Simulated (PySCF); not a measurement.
Several molecules and their computed UV-vis stick spectra, shuffled. Method used: TDDFT B3LYP/def2-SVPD, vertical, gas phase, core orbitals frozen in the response (PySCF 2.14.0, density-fitted response routines). Geometries: GFN2-xTB; one conformer of each isolated species. Triplets are in the Tamm–Dancoff approximation.

A. `C=Cc1cccpc1`
B. `C#Cc1cn(C)cp1`
C. `C=Cc1cnccp1`
D. `COC(=S)O[SiH3]`
E. `CSC1=NN=C(F)O1`

Lowest singlet levels (six at most, fewer where fewer were computed) with oscillator strengths:

1. 4.09 eV (f 0.000); 5.51 eV (f 0.050); 5.89 eV (f 0.128); 6.21 eV (f 0.009); 6.25 eV (f 0.017); 6.61 eV (f 0.019); T1 3.80 eV
2. 5.32 eV (f 0.000); 5.53 eV (f 0.260); 5.87 eV (f 0.002); 5.95 eV (f 0.013); 6.63 eV (f 0.005); 6.65 eV (f 0.055); T1 4.13 eV
3. 4.87 eV (f 0.008); 5.08 eV (f 0.115); 5.38 eV (f 0.001); 5.57 eV (f 0.095); 5.62 eV (f 0.009); 5.65 eV (f 0.000); T1 3.59 eV
4. 4.24 eV (f 0.012); 4.77 eV (f 0.250); 4.79 eV (f 0.000); 4.97 eV (f 0.016); 5.13 eV (f 0.087); 5.44 eV (f 0.477); T1 3.08 eV
5. 3.58 eV (f 0.005); 3.80 eV (f 0.088); 4.44 eV (f 0.001); 4.61 eV (f 0.046); 4.73 eV (f 0.007); 5.45 eV (f 0.424); T1 2.62 eV

Problem. Which spectrum belongs to which structure?

Solution. 1 = D, 2 = E, 3 = B, 4 = A, 5 = C.
- A: S1 at 4.24 eV, HOMO→LUMO+1 (62%), HOMO-1→LUMO (34%); Löwdin shares by element: HOMO carbon 61% or more (atoms not listed hold the other 39%); LUMO carbon 45% or more, phosphorus 11% (atoms not listed hold the other 43%); HOMO -6.67 and LUMO -1.72 eV; point group Cs, 1 of its 6 listed states under f = 0.0005.
- B: S1 at 4.87 eV, HOMO-1→LUMO (50%), HOMO→LUMO+1 (36%), HOMO→LUMO (11%); Löwdin shares by element: HOMO carbon 48% or more, phosphorus 23% (atoms not listed hold the other 28%); LUMO carbon 41% or more, phosphorus 35% (atoms not listed hold the other 24%); HOMO -6.26 and LUMO -0.70 eV; point group Cs, 1 of its 6 listed states under f = 0.0005.
- C: S1 at 3.58 eV, HOMO-1→LUMO (99%); Löwdin shares by element: HOMO carbon 57% or more, phosphorus 12% (atoms not listed hold the other 31%); LUMO phosphorus 34%, carbon 26% or more, nitrogen 12% (atoms not listed hold the other 28%); HOMO -6.80 and LUMO -2.53 eV; point group Cs.
- D: S1 at 4.09 eV, HOMO→LUMO (100%); S1 has the pattern of n→π* at C=S; HOMO -6.64 and LUMO -1.13 eV.
- E: S1 at 5.32 eV, HOMO→LUMO+1 (96%); Löwdin shares by element: HOMO sulfur 43%, nitrogen 24%, carbon 10% or more (atoms not listed hold the other 23%); LUMO carbon 39% or more, oxygen 18%, nitrogen 17% or more (atoms not listed hold the other 26%); HOMO -6.88 and LUMO -0.86 eV; point group Cs, 1 of its 6 listed states under f = 0.0005.
A and D have S1 within 0.15 eV of each other; their strongest listed levels stand at 5.44 eV (f 0.477) and 5.89 eV (f 0.128).

Cost: 5 timed runs behind this (TDDFT B3LYP/def2-SVPD; inputs of 11 to 15 atoms) needed 24 to 38 s of wall time each (median 34 s), on one thread of Arm Neoverse V1 or Arm Neoverse V2. The hosts were shared with other jobs, which can slow a run.
